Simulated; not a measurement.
All-electron atom: the thallium ion Tl2+ in [Kr] 4d10 4f14 5s2 5p5 5d10 6s1 7s1 (not the ground configuration). Method: scalar-relativistic Kohn-Sham, revPBE, spin-unpolarised, spherical densities, finite nucleus; Fermi nuclear charge, rms radius 5.4759 fm; computed with a radial shooting solver on a logarithmic mesh with Libxc functionals.

Normalised radial functions P(r) = r R(r), r in bohr:

```
   r/bohr * 5s, o 6p, + 7s (the largest magnitude, 1.21, reaches the edge; | marks zero, & curves that meet)
0.0006175                             &*
0.0008504                             & *
 0.001171                             & *
 0.001613                             &  *
 0.002221                             o+ *
 0.003059                             o+  *
 0.004212                             o+   *
 0.005801                             o+   *
 0.007988                             |&   *
    0.011                             |&  *
  0.01515                             +o*
  0.02086                            *+ o
  0.02873                        *   +| o
  0.03957                     *      +| o
  0.05449                      *     +|o
  0.07504                            *&
   0.1042                          o  |+      *
   0.1434                          o  | +        *
   0.1975                             &
    0.272               *           + |   o
   0.3746                 *         + |   o
   0.5159                           o | +      *
   0.7105                      o      |   +                      *
   0.9785                        o    |+                       *
    1.347                        +    |   o       *
    1.856                       +     |  *         o
    2.555                             &              o
    3.519                             *        + o
    4.846                             *    o      +
    6.674                             *o     +
    9.191                             & +
    12.66                             &
```

5s: eigenvalue -160.01 eV, 4 radial nodes at r = 0.0191, 0.0768, 0.199, 0.460 bohr, <r> = 0.873 bohr, 90 % of the charge inside 1.24 bohr. 6p (empty): eigenvalue -19.915 eV, 4 radial nodes at r = 0.0703, 0.202, 0.481, 1.19 bohr, <r> = 2.71 bohr, 90 % of the charge inside 3.96 bohr. 7s: eigenvalue -11.316 eV, 6 radial nodes at r = 0.0190, 0.0766, 0.197, 0.443, 1.01, 2.53 bohr, <r> = 4.82 bohr, 90 % of the charge inside 6.70 bohr.

Cost: the run behind this took 0.22 s on one thread (processor not recorded).
